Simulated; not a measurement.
Program: an electronic-structure code. Geometries: PBE0-D4/def2-TZVP. ΔE: electronic, gas phase. CCSD(T)/CBS is the MP2 limit (def2-TZVPP, def2-QZVPP) plus CCSD(T) − MP2 in def2-TZVPP, frozen cores. Functionals use def2-TZVPP. B3LYP here is the variant with VWN-RPA as its local correlation; programs differ in this. Each species was taken in one conformer, which may not be the lowest.

Reaction (ligand exchange at the Si–N bond): `CB1CN1[SiH3]` + `O[CH2][AlH][Cl]` → `[SiH3]O[CH2][AlH][Cl]` + `CB1CN1`

(1) Is it downhill or uphill in electronic energy at CCSD(T)/CBS, and by how much? (Best estimate.)

(2) What do these levels give: PBE-D4, ωB97X-V, PBE, B3LYP, HF/def2-TZVPP, CCSD/def2-TZVPP, CCSD(T)/def2-TZVPP, HF/def2-QZVPP, MP2/def2-QZVPP, SCS-MP2/def2-QZVPP, HF/CBS(def2), MP2/CBS(def2)? (Best estimate.)

Largest T1 diagnostic among the species: 0.012.

Results:

(1) The calculation gave: Downhill: ΔE = -23.6 kJ/mol.

(2) The calculation gave: PBE-D4 -23.6, ωB97X-V -24.9, PBE -22.3, B3LYP -18.3, HF/def2-TZVPP -13.0, CCSD/def2-TZVPP -22.7, CCSD(T)/def2-TZVPP -24.3, HF/def2-QZVPP -13.4, MP2/def2-QZVPP -23.2, SCS-MP2/def2-QZVPP -22.5, HF/CBS(def2) -13.4, MP2/CBS(def2) -22.8 kJ/mol.

In def2-TZVPP, CCSD(T) changes the Hartree–Fock value by −11.3 kJ/mol (the triples alone add −1.5 kJ/mol) and MP2 changes it by −10.5 kJ/mol.

Wall times of runs on species here (8 to 13 atoms): PBE-D4/def2-TZVPP single point (4 runs), 2.3 to 2.8 s each on 2 to 4 threads; PBE0-D4/def2-TZVP vibrational analysis (2 runs), 94 s to 2 min each on 2 threads. They ran on various Arm Neoverse and Intel Xeon processors. The hosts were shared, so the times are rough. The program was a development build.
